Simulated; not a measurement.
Values are calculated unless marked as measured or tabulated.
Correlation energies from several functionals, in hartree. Species: Si3+ [Ne] 3s1; Mt4+ [Rn] 5f14 6d5. Level of theory: non-relativistic Kohn-Sham, exchange-only PBE, spin-polarised, spherical densities, point nucleus (a radial shooting solver on a logarithmic mesh with Libxc functionals). Every spin shell is full or empty, so the densities are truly spherical. Functionals are evaluated on that one density, not self-consistently.

functional      Si3+     Mt4+
PW92        -0.90798  -11.599
VWN5        -0.91266  -11.644
Chachiyo    -0.89235  -11.483
OP (B88)    -0.44253  -5.8264
SCAN        -0.39827  -7.0530
r2SCAN      -0.40188  -7.0511
B95         -0.48020  -8.8019
Tao-Mo      -0.36219  -6.8903

Of two timed runs behind this, the shorter needed 0.12 s of wall time and the longer 0.38 s, on one thread (processor not recorded).
